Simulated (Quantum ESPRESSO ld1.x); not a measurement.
Species: Cf22+. Configuration: [Xe] 4f14 5d8. Calculated with ld1.x of Quantum ESPRESSO 7.5: scalar-relativistic Kohn-Sham, revPBE, spin-unpolarised, spherical densities, point nucleus.

Unscreened Slater integrals over Kohn-Sham orbitals (cm^-1).

\begin{tabular}{lr}
integral & value \\ \hline
F0(5d,5d) & 279690 \\
F2(5d,5d) & 149080 \\
F4(5d,5d) & 102990 \\
F0(5d,5p) & 292670 \\
F2(5d,5p) & 155130 \\
G1(5d,5p) & 195010 \\
G3(5d,5p) & 124270 \\
F0(5d,5s) & 304810 \\
G2(5d,5s) & 139160 \\
F0(5d,4f) & 349820 \\
F2(5d,4f) & 102790 \\
F4(5d,4f) & 51551 \\
G1(5d,4f) & 29171 \\
G3(5d,4f) & 31302 \\
G5(5d,4f) & 26464 \\
F0(5p,5p) & 308460 \\
F2(5p,5p) & 166640 \\
F0(5p,5s) & 323600 \\
G1(5p,5s) & 212970 \\
F0(5p,4f) & 378060 \\
F2(5p,4f) & 121630 \\
G2(5p,4f) & 36631 \\
G4(5p,4f) & 34281 \\
F0(5s,5s) & 342540 \\
F0(5s,4f) & 411480 \\
G3(5s,4f) & 47667 \\
F0(4f,4f) & 636960 \\
F2(4f,4f) & 331990 \\
F4(4f,4f) & 215240 \\
F6(4f,4f) & 157020 \\
\end{tabular}

Derived for the open shells (J is the average intra-shell exchange parameter used in DFT+U). 5d: Racah B = F2/49 - 5 F4/441 = 1875 cm^-1, C = 35 F4/441 = 8174 cm^-1, C/B = 4.36, F4/F2 = 0.691, J = (F2 + F4)/14 = 18010 cm^-1.

The run behind this took 0.72 s on one thread of Intel Xeon at 2.6 GHz. The host was shared, so the time is rough.
